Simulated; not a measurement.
**A barrier at the coupled-cluster level**

Start structure (C₂H₉NSi, singlet), relaxed at PBE0-D4/def2-TZVP:

```
13
angstrom
Si 0.3440 -0.1909 -0.2443
N 1.4133 0.9201 0.5352
H 1.0272 -1.1077 -1.2147
C -0.4387 -1.2524 1.0763
C -0.9144 0.8022 -1.2000
H 1.8264 1.6646 -0.0044
H 2.0794 0.5713 1.2067
H -1.0067 -0.6408 1.7816
H -1.1168 -1.9854 0.6315
H 0.3179 -1.8054 1.6396
H -1.4888 1.4488 -0.5321
H -0.4325 1.4334 -1.9516
H -1.6105 0.1422 -1.7240
```

The step: C₂H₉NSi (C[SiH](C)N) → C₂H₆Si (C[Si]C) + NH₃ (still joined by a long Si–N bond); bonds formed: N2–H3; bonds broken: Si1–H3; bonds weakened to dative contacts: Si1–N2. Basis: def2-TZVPP and def2-QZVPP; cores frozen in the correlated methods. Extrapolation: Hartree–Fock as exp(−7.88 √X), correlation as X^−2.97. Energies below are by CCSD(T) at an estimated basis limit (MP2 extrapolated from triple and quadruple zeta, plus CCSD(T) − MP2 in triple zeta).

Q: What are the electronic barrier and the energy of the step, from the start structure to the end structure? (To be estimated.)

A: The calculation gives: Barrier 3.358 eV; step energy 1.957 eV (uphill); reverse barrier, their difference, 1.401 eV. Barrier and step energy count from the start structure, the reverse barrier from the end structure.

The saddle point: One imaginary mode of 1534i cm⁻¹.
```csv
pair,start (Å),saddle (Å),end (Å)
N2–H3,2.71,1.34,1.01
Si1–N2,1.73,1.90,2.03
Si1–H3,1.50,1.64,2.56
```

Zero-point energy (harmonic, PBE0-D4): ZPE is 2.940 eV at the start and 2.850 eV at the saddle, so the barrier goes from 3.358 to 3.268 eV.

First-order rate constant out of the start structure at 298 K by transition-state theory, with harmonic vibrational free energies alone and no tunnelling: ΔA‡ = 3.270 eV, so k = (kB T/h) exp(−ΔA‡/kB T) ≈ 10^-43 s⁻¹ (an order of magnitude at best: rotation, the number of equivalent paths and anharmonicity are left out).

No T1 diagnostic of these runs exceeds 0.012. The restricted Hartree–Fock reference is unstable towards an unrestricted one at one or more of these structures.

Losses and insertions of silylenes and their heavier kin drive the gas-phase chemistry of silicon and germanium vapour deposition.

For scale, one of the runs: CCSD(T)/def2-TZVPP, 261 basis functions (an equivalent command: `dft run in.yaml --threads 4`). Hardware: 4 CPU threads, shared host. Wall time 65 s; peak host memory 6.2 GiB.
